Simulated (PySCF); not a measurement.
CH9NO3SSi3.
SMILES with atom numbers: `[CH3:1][S:2][Si@@H:3]1[O:4][SiH2:5][O:6][Si@@H:7]([NH2:8])[O:9]1` (hydrogens: H10, H11, H12 on C1; H13 on Si3; H14, H15 on Si5; H16 on Si7; H17, H18 on N8)

Structure used (PBE0-D3(BJ)/def2-SVP), in Å, numbered top down from 1:
```xyz
18
CH9NO3SSi3 angstrom
C      3.608   -0.145   -0.136
S      2.249   -0.779    0.905
Si     0.702   -0.757   -0.547
O      0.417    0.786   -1.100
Si    -0.702    1.925   -0.624
O     -1.844    1.143    0.298
Si    -2.092   -0.488    0.507
N     -3.198   -1.008   -0.693
O     -0.659   -1.289    0.232
H      3.380    0.859   -0.519
H      4.497   -0.089    0.506
H      3.823   -0.824   -0.974
H      1.033   -1.593   -1.725
H     -1.324    2.511   -1.840
H     -0.047    2.972    0.202
H     -2.469   -0.705    1.923
H     -3.311   -2.000   -0.873
H     -4.072   -0.511   -0.820
```

Theory: PBE0-D3(BJ)/def2-SVP geometry optimisation, gas phase (PySCF 2.14.0).

Masses are those of the commonest isotopes; rigid-rotor values at the optimised geometry. The values belong to one conformer with, in the numbering `[CH3:1][S:2][Si@@H:3]1[O:4][SiH2:5][O:6][Si@@H:7]([NH2:8])[O:9]1`, C1–S2–Si3–O4 -62°, O6–Si7–N8–H 166° and -51°, S2–Si3–O4–Si5 -95°, Si3–O4–Si5–O6 -15°, O4–Si5–O6–Si7 -12°, Si5–O6–Si7–N8 -90°.

Task: Give the principal moments of inertia and the rotational constants in cm⁻¹.

Result: Ia = 325.83, Ib = 839.15, Ic = 1016.94 u·Å²; 505379 MHz·u·Å²/I gives 1551, 602.3 and 497.0 MHz, that is A = 0.05174, B = 0.02009, C = 0.01658 cm⁻¹.

Task: Classify the top.

Result: An asymmetric top: κ = (2 × 602.3 − 1551 − 497.0)/(1551 − 497.0) = -0.80.

Task: Is it planar, by Δ = Ic − Ia − Ib?

Result: Not planar: Δ = Ic − Ia − Ib = -148.03 u·Å². For a rigid frame Δ = −2 Σ m c², so Σ m c² = 74.02 u·Å² lies off the ab plane: 13.54 from hydrogen and 60.48 from heavier atoms. The atom farthest from that plane is 2.08 Å away.

Task: Give the other two planar moments, Paa and Pbb, and the rms extents of the mass along the axes.

Result: Paa = Σ m a² = (Ib + Ic − Ia)/2 = 765.13 and Pbb = Σ m b² = (Ia + Ic − Ib)/2 = 251.81 u·Å². With the mass M = 198.96 u, the rms extents √(P/M) along a, b and c are 1.96, 1.13, 0.61 Å.

Task: Which types of transition are allowed, and where do some lines up to J = 4 fall?

Result: The dipole components are |μa| = 1.02 D, |μb| = 0.19 D, |μc| = 1.37 D. Intensities carry the squares of the components, which stand as 0.56 : 0.02 : 1.00 (a : b : c). Some lines, for components of 0.1 D or more:

```tsv
type	branch	J(Ka,Kc)	MHz	lower level (cm⁻¹)
a	Q	4(1,3) ← 4(1,4)	1050	0.382
b	R	4(1,3) ← 3(2,2)	1896	0.354
c	R	1(1,0) ← 0(0,0)	2153	0.000
a	R	2(0,2) ← 1(0,1)	2190	0.037
b	R	3(0,3) ← 2(1,2)	2413	0.138
b	Q	4(2,2) ← 4(1,3)	2616	0.417
c	Q	3(2,2) ← 3(1,2)	2694	0.264
c	Q	2(2,1) ← 2(1,1)	2846	0.149
b	Q	2(2,0) ← 2(1,1)	2855	0.149
b	Q	2(2,1) ← 2(1,2)	3162	0.138
a	R	3(1,2) ← 2(1,1)	3450	0.149
a	R	4(1,4) ← 3(1,3)	4171	0.243
a	R	4(2,2) ← 3(2,1)	4470	0.355
b	Q	4(3,1) ← 4(2,2)	4916	0.504
b	Q	3(3,0) ← 3(2,1)	4972	0.355
b	Q	3(3,1) ← 3(2,2)	5012	0.354
c	R	4(2,2) ← 3(1,2)	7205	0.264
c	R	3(3,1) ← 2(2,1)	8310	0.244
b	R	4(3,2) ← 3(2,1)	9383	0.355
c	R	4(3,1) ← 3(2,1)	9386	0.355
c	R	4(3,2) ← 3(2,2)	9424	0.354
b	R	4(3,1) ← 3(2,2)	9427	0.354
b	R	4(4,1) ← 3(3,0)	11408	0.521
```

Task: Estimate the classical rotational partition function at 50 K, 100 K and 298.15 K.

Result: Point group C1, symmetry number σ = 1; q = (√π/σ)·√((kT/h)³/(ABC)), k/h = 20836.6 MHz/K: 87500 at 50 K, 247000 at 100 K, 1270000 at 298.15 K.

Not checked by PBE0-D3(BJ)/def2-SVP frequencies. No vibrational averaging or centrifugal distortion is included, and the geometry carries the error of its method. A rigid rotor knows nothing of inversion at nitrogen or internal rotation, which can split or shift real lines. Quadrupole hyperfine structure (14N) is left out.

The PBE0-D3(BJ)/def2-SVP geometry optimisation behind this (18 atoms in its input) took 9.6 min on one thread (processor not recorded).
